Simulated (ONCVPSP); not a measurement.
## Logarithmic derivatives: Sm (Z = 62), ONCV

| Item | Value |
| --- | --- |
| Element | Sm |
| Generator | ONCVPSP 4.0.1 |
| Type | optimised norm-conserving Vanderbilt (ONCV) |
| Functional | PBE |
| Relativity | scalar-relativistic |
| Frozen core | [Kr] 4d10 |
| Valence charge | 16 |
| Reference configuration | 4f6 5s2 5p6 6s1.75 6p0.25 |
| Partial waves | 5s+6s: rc 2.70 bohr, ncon 4, nbas 8, qcut 5.3 1/bohr, 2 projectors; 5p+6p: rc 3.25 bohr, ncon 4, nbas 8, qcut 4 1/bohr, 2 projectors; d scattering state at 0.22 Ha: rc 3.25 bohr, ncon 3, nbas 6, qcut 3 1/bohr, 3 projectors, debl 3.9 Ha; 4f: rc 1.10 bohr, ncon 4, nbas 8, qcut 13.2 1/bohr, 2 projectors, debl 2 Ha |
| Local potential | polynomial inside 1.05 bohr (lpopt 5, dvloc0 -1 Ha) |
| Core correction | none |

In the d channel the program set the typed energies aside and used -0.071, 3.829, 7.729 Ha.

The phase is arctan(r·R′/R) of the radial function R(r), unwrapped; energies in Ha, scanned from -3 to 5 Ha. A pole is an energy at which the radial function vanishes at the test radius. The pseudo phase is shifted by a multiple of π to meet the all-electron one at the reference energy, and phase errors are pseudo minus all-electron; the curves can meet again beyond the range given. Levels narrower than the energy grid can be missing from the lists of poles.

**Question.** For each channel, where are the poles, and over which energies does the pseudopotential scatter like the atom?

**Answer.**

| channel | radius (bohr) | reference energy (Ha) | poles, all-electron | poles, pseudo | unbroken range about the reference energy with phases within 0.05 rad | phase error 1 Ha above the reference energy (rad) |
| --- | --- | --- | --- | --- | --- | --- |
| s | 2.74 | -0.14 | -1.54, 1.81 | -1.54, 1.77 | below 2.9 | -0.001 |
| p | 3.30 | -0.05 | -0.82, 1.33, 4.56 | -0.82, 1.34, 4.32 | below 2.5 | +0.000 |
| d | 3.30 | -0.07 | 0.20, 2.29 | 0.45, 3.34, 4.97 | -0.1 to 0.1 | +1.386 |
| f | 1.12 | -0.10 | 1.46 | 1.46 | the whole range | +0.000 |

Note: ghosts flagged at negative energy: s at -146.6 eV; GHOST(+) flagged for d at 90.4 eV, p at 130.0 eV, d at 220.8 eV. A true bound ghost makes a file unfit for plane-wave use.

Phases in the p channel:

| E (Ha) | all-electron | pseudo |
| --- | --- | --- |
| -2.98 | 1.421 | 1.421 |
| -2.54 | 1.404 | 1.404 |
| -2.10 | 1.380 | 1.380 |
| -1.66 | 1.342 | 1.342 |
| -1.22 | 1.248 | 1.249 |
| -0.78 | -1.674 | -1.674 |
| -0.34 | -2.010 | -2.010 |
| 0.10 | -3.092 | -3.092 |
| 0.54 | -4.394 | -4.394 |
| 0.98 | -4.626 | -4.625 |
| 1.42 | -4.730 | -4.729 |
| 1.86 | -4.827 | -4.824 |
| 2.30 | -5.034 | -5.019 |
| 2.74 | -6.819 | -6.679 |
| 3.18 | -7.628 | -7.617 |
| 3.62 | -7.754 | -7.753 |
| 4.06 | -7.811 | -7.818 |
| 4.50 | -7.849 | -7.897 |
| 4.94 | -7.885 | -10.943 |

Time and hardware: the ONCVPSP run behind this took 5.3 s on one thread (processor not recorded).
